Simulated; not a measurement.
Am4+, configuration [Rn] 5f5 (the NIST ground configuration).

Method: scalar-relativistic Kohn-Sham, PW91, spin-polarised, spherical densities, finite nucleus; open shells are filled with parallel spins first (spin-orbit coupling, left out, can overturn this in heavy ions); Fermi nuclear charge, rms radius 5.9048 fm; computed with a radial shooting solver on a logarithmic mesh with Libxc functionals.

Energy parts (eV):
total: -826293.62
kinetic: 983869.57
electron-nucleus: -2098736.61
Hartree: 302210.03
exchange-correlation: -13636.61

Orbitals (lengths in bohr, moments of r in powers of bohr):
orbital	occ.	eigenvalue (eV)	<r^2>	<r>
1s up	1	-125453.0	0.0002390	0.01301
1s down	1	-125453.0	0.0002390	0.01301
2s up	1	-23787.08	0.003554	0.05460
2s down	1	-23787.07	0.003554	0.05460
2p up	3	-19556.70	0.003231	0.05131
2p down	3	-19556.68	0.003231	0.05131
3s up	1	-6101.895	0.02276	0.1409
3s down	1	-6101.291	0.02276	0.1409
3p up	3	-4936.047	0.02471	0.1459
3p down	3	-4935.413	0.02470	0.1459
3d up	5	-3970.332	0.02063	0.1329
3d down	5	-3969.835	0.02063	0.1329
4s up	1	-1616.589	0.1043	0.3041
4s down	1	-1616.197	0.1043	0.3041
4p up	3	-1235.971	0.1227	0.3288
4p down	3	-1235.643	0.1227	0.3288
4d up	5	-869.0277	0.1333	0.3405
4d down	5	-868.6645	0.1333	0.3405
4f up	7	-486.5714	0.1300	0.3338
4f down	7	-485.9910	0.1299	0.3337
5s up	1	-398.5743	0.4383	0.6264
5s down	1	-396.6147	0.4365	0.6250
5p up	3	-278.9914	0.5591	0.7060
5p down	3	-276.4349	0.5562	0.7042
5d up	5	-157.1359	0.7633	0.8205
5d down	5	-154.0509	0.7600	0.8184
5f up	5	-46.0273	1.644	1.177
5f down	0	-42.9158	1.711	1.196
6s up	1	-93.4312	2.016	1.345
6s down	1	-90.5503	2.048	1.356
6p up	3	-63.0603	2.939	1.622
6p down	3	-60.9045	3.018	1.644

The highest occupied level is 5f up at -46.027 eV. Spin moment in Bohr magnetons: 5.

Run time: the run behind this needed 0.43 s (wall time) on one thread (processor not recorded).
